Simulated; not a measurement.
Pa75+, configuration [Ne] 3s2 3p4. Method: Dirac Kohn-Sham, BLYP, spin-unpolarised, spherical densities, finite nucleus; open shells fill j = l - 1/2 first; Fermi nuclear charge, rms radius 5.6995 fm; computed with a radial shooting solver on a logarithmic mesh with Libxc functionals.

Unscreened Slater integrals over Kohn-Sham orbitals (hartree). Large and small components are both included.

| integral | value |
|---|---|
| F0(3p3/2,3p3/2) | 6.1801 |
| F2(3p3/2,3p3/2) | 3.0472 |
| F0(3p3/2,3p1/2) | 6.4999 |
| G2(3p3/2,3p1/2) | 3.0029 |
| F0(3p3/2,3s1/2) | 6.2815 |
| G1(3p3/2,3s1/2) | 4.0235 |
| F0(3p3/2,2p3/2) | 8.1805 |
| F2(3p3/2,2p3/2) | 2.1914 |
| G0(3p3/2,2p3/2) | 0.89097 |
| G2(3p3/2,2p3/2) | 0.97611 |
| F0(3p1/2,3p1/2) | 6.9044 |
| F0(3p1/2,3s1/2) | 6.6245 |
| G1(3p1/2,3s1/2) | 4.0156 |
| F0(3p1/2,2p3/2) | 8.9495 |
| G2(3p1/2,2p3/2) | 0.99973 |
| F0(3s1/2,3s1/2) | 6.4063 |
| F0(3s1/2,2p3/2) | 8.3263 |
| G1(3s1/2,2p3/2) | 0.86988 |
| F0(2p3/2,2p3/2) | 16.275 |
| F2(2p3/2,2p3/2) | 7.7319 |

Time and hardware: the run behind this took 0.06 s of wall time on one thread (processor not recorded).
